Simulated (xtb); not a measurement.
xtb input (GFN2-xTB):

```bash
xtb mol.xyz --gfn 2 --sp --chrg 1 --uhf 0
```
mol.xyz:
```
7

C      1.06085905    -0.42805695     0.10006768
N      0.05980472     0.40121170     0.30230693
C     -1.09733299     0.18336432    -0.28443987
H      2.00738854    -0.23630265     0.58947749
H      0.97173244    -1.30615331    -0.54587194
H     -1.26660063    -0.67202789    -0.94465758
H     -1.91230969     0.87415778    -0.10886333
```

End of the output:

```
         :::::::::::::::::::::::::::::::::::::::::::::::::::::
         ::                     SUMMARY                     ::
         :::::::::::::::::::::::::::::::::::::::::::::::::::::
         :: total energy              -8.636450341377 Eh    ::
         :: gradient norm              0.028594614071 Eh/a0 ::
         :: HOMO-LUMO gap              0.122845083672 eV    ::
         ::.................................................::
         :: SCC energy                -8.765487973469 Eh    ::
         :: -> isotropic ES            0.128590929622 Eh    ::
         :: -> anisotropic ES         -0.017628057541 Eh    ::
         :: -> anisotropic XC          0.020027092335 Eh    ::
         :: -> dispersion             -0.001686910934 Eh    ::
         :: repulsion energy           0.129037632091 Eh    ::
         :: add. restraining           0.000000000000 Eh    ::
         :: total charge               1.000000000000 e     ::
         :::::::::::::::::::::::::::::::::::::::::::::::::::::

           -------------------------------------------------
          |                Property Printout                |
           -------------------------------------------------

    * Orbital Energies and Occupations

         #    Occupation            Energy/Eh            Energy/eV
      -------------------------------------------------------------
         1        2.0000           -0.9510125             -25.8784
         2        2.0000           -0.8996413             -24.4805
         3        2.0000           -0.8337571             -22.6877
         4        2.0000           -0.8005992             -21.7854
         5        2.0000           -0.7948175             -21.6281
         6        2.0000           -0.7927388             -21.5715
         7        2.0000           -0.7379201             -20.0798
Note: The following floating-point exceptions are signalling: IEEE_UNDERFLOW_FLAG IEEE_DENORMAL
normal termination of xtb
         8        1.8299           -0.6565358             -17.8652 (HOMO)
         9        0.1701           -0.6520213             -17.7424 (LUMO)
        10                         -0.5091310             -13.8542
        11                         -0.1541513              -4.1947
        12                         -0.1142603              -3.1092
        13                         -0.0567212              -1.5435
        14                         -0.0121573              -0.3308
        15                          0.0725082               1.9730
        16                          0.2152773               5.8580
      -------------------------------------------------------------
                  HL-Gap            0.0045145 Eh            0.1228 eV
             Fermi-level           -0.6542786 Eh          -17.8038 eV

     #   Z          covCN         q      C6AA      α(0)
     1   6 C        2.830     0.106    25.647     8.299
     2   7 N        1.820     0.020    21.585     6.884
     3   6 C        2.830     0.106    25.647     8.299
     4   1 H        0.925     0.210     1.050     1.602
     5   1 H        0.924     0.174     1.239     1.741
     6   1 H        0.924     0.174     1.239     1.741
     7   1 H        0.925     0.210     1.050     1.602

 Mol. C6AA /au·bohr⁶  :        362.197774
 Mol. C8AA /au·bohr⁸  :       8294.610229
 Mol. α(0) /au        :         30.167443

Wiberg/Mayer (AO) data.
largest (>0.10) Wiberg bond orders for each atom

 ---------------------------------------------------------------------------
     #   Z sym  total        # sym  WBO       # sym  WBO       # sym  WBO
 ---------------------------------------------------------------------------
     1   6 C    3.535 --     2 N    1.524     4 H    0.931     5 H    0.919
                             3 C    0.144
     2   7 N    3.089 --     1 C    1.524     3 C    1.524
     3   6 C    3.535 --     2 N    1.524     7 H    0.931     6 H    0.919
                             1 C    0.144
     4   1 H    0.950 --     1 C    0.931
     5   1 H    0.943 --     1 C    0.919
     6   1 H    0.943 --     3 C    0.919
     7   1 H    0.950 --     3 C    0.931
 ---------------------------------------------------------------------------

Topologies differ in total number of bonds
Writing topology from bond orders to xtbtopo.mol

molecular dipole:
                 x           y           z       tot (Debye)
 q only:       -0.064      -0.432      -0.326
   full:       -0.100      -0.671      -0.506       2.151
molecular quadrupole (traceless):
                xx          xy          yy          xz          yz          zz
 q only:        6.680      -3.173      -2.590       2.426       0.953      -4.090
  q+dip:        7.295      -3.550      -2.576       2.924       1.805      -4.719
   full:        6.527      -3.008      -2.804       2.074       0.105      -3.723

           -------------------------------------------------
          | TOTAL ENERGY               -8.636450341377 Eh   |
          | GRADIENT NORM               0.028594614071 Eh/α |
          | HOMO-LUMO GAP               0.122845083672 eV   |
           -------------------------------------------------

------------------------------------------------------------------------
------------------------------------------------------------------------
 total:
 SCF:
```

This state (charge 1, singlet) is run at the relaxed geometry of the species with charge 0 and multiplicity 2.
